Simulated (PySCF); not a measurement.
## Ac⁵²⁺: ionisation energy

Ac⁵²⁺ [Kr] 4d1 (2D) → Ac⁵³⁺ [Kr] (1S), as a difference of total energies. Computed with PySCF 2.14 in an uncontracted even-tempered set (18 s from 6.9 bohr⁻², ratio 2.5; 14 p from 9 bohr⁻², ratio 2.5; 8 d from 9 bohr⁻², ratio 2.5; 4 f from 36 bohr⁻², ratio 2.7; 3 g from 55 bohr⁻², ratio 2.7), with scalar relativity by spin-free X2C-1e. Correlated levels: outer shells: [Ar] 3d10 frozen; virtual orbitals above 40 to 60 times the deepest correlated orbital energy dropped. The calculations carry no spin-orbit coupling.

```
                method  ionisation energy (eV)
                   UHF                  2950.1
                   LDA                  2953.2
                   PBE                  2953.4
                  PBE0                  2953.1
                r2SCAN                  2952.4
    MP2 (outer shells)                  2950.0
SCS-MP2 (outer shells)                  2950.0
```

A first-order spin-orbit estimate (lowest level to lowest level, LS coupling) adds 30.110 eV.

Breit and QED terms and the two-electron picture change are absent.

First order in ζ underestimates the shift of j = l − 1/2 levels at high Z.

For comparison: 2980 ± 4 eV (theoretical estimate listed by NIST; NIST Atomic Spectra Database, ionization energies).
